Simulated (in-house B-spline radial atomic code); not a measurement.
Configurations of the dubnium ion Db⁵⁺, with energies counted from [Rn] 5f14. Computed with a B-spline radial code for spherical atoms: Dirac-Hartree-Fock, average of configuration, Fermi nucleus of rms radius 5.95995 fm. Energies include first-order Breit, QED and recoil terms.

Occupations are held fixed; configurations that lie above the ionisation limit could autoionise.

```json
{"configuration": "[Rn] 5f13 7d1", "E - E(ref) (eV)": "54.593", "highest orbital": "7d5/2", "its <r> (bohr)": "3.866"}
{"configuration": "[Rn] 5f13 9p1", "E - E(ref) (eV)": "67.691", "highest orbital": "9p3/2", "its <r> (bohr)": "7.656"}
{"configuration": "[Xe] 4f14 5d10 5f14 5g1 6s2 6p5", "E - E(ref) (eV)": "78.626", "highest orbital": "5g7/2", "its <r> (bohr)": "4.471"}
{"configuration": "[Xe] 4f14 5d10 5f14 6s2 6p5 7g1", "E - E(ref) (eV)": "88.258", "highest orbital": "7g7/2", "its <r> (bohr)": "10.32"}
{"configuration": "[Xe] 4f14 5d10 5f14 6s2 6p5 10f1", "E - E(ref) (eV)": "90.964", "highest orbital": "10f7/2", "its <r> (bohr)": "15.52"}
{"configuration": "[Xe] 4f14 5d9 5f14 6s2 6p6 9s1", "E - E(ref) (eV)": "236.21", "highest orbital": "9s1/2", "its <r> (bohr)": "6.584"}
{"configuration": "[Xe] 4f14 5d9 5f14 6s2 6p6 8g1", "E - E(ref) (eV)": "247.21", "highest orbital": "8g7/2", "its <r> (bohr)": "14"}
{"configuration": "[Xe] 4f14 5d9 5f14 6s2 6p6 9g1", "E - E(ref) (eV)": "248.84", "highest orbital": "9g7/2", "its <r> (bohr)": "18.19"}
{"configuration": "[Xe] 4f13 5d10 5f14 6s2 6p6 9p1", "E - E(ref) (eV)": "783.26", "highest orbital": "9p3/2", "its <r> (bohr)": "7.638"}
{"configuration": "[Xe] 4f13 5d10 5f14 6s2 6p6 7g1", "E - E(ref) (eV)": "789.34", "highest orbital": "7g7/2", "its <r> (bohr)": "10.32"}
{"configuration": "[Xe] 4f13 5d10 5f14 6s2 6p6 10d1", "E - E(ref) (eV)": "789.9", "highest orbital": "10d5/2", "its <r> (bohr)": "12.41"}
```

Task: Order these further configurations by energy, lowest first.
A. [Rn] 5f13 8g1
B. [Xe] 4f14 5d9 5f14 6s2 6p6 7s1
C. [Xe] 4f14 5d9 5f14 6s2 6p6 6g1
D. [Xe] 4f14 5d10 5f14 6s2 6p5 9s1
E. [Xe] 4f14 5d9 5f14 6s2 6p6 7f1

Result: A (76.115 eV), D (79.724 eV), B (201.87 eV), E (236 eV), C (241.18 eV).

Task: How far above the reference does [Xe] 4f13 5d10 5f14 6s2 6p6 8g1 lie?

Result: 791.72 eV; its least bound orbital is 8g7/2 with <r> = 14.01 bohr.

Task: How far above the reference does [Xe] 4f14 5d10 5f14 6s2 6p5 6f1 lie?

Result: 68.854 eV; its least bound orbital is 6f7/2 with <r> = 3.202 bohr.

Task: How far above the reference does [Xe] 4f14 5d10 5f14 6s2 6p5 9g1 lie?

Result: 92.268 eV; its least bound orbital is 9g7/2 with <r> = 18.22 bohr.

Task: One of these lies 244.8 eV from the reference. Which?
A. [Rn] 5f13 9g1
B. [Rn] 5f13 10p1
C. [Xe] 4f14 5d9 5f14 6s2 6p6 7g1

Result: C.

Run times: 23 timed runs behind this needed 1.5 to 2.2 s of wall time each (median 1.9 s), on one thread (processor not recorded).
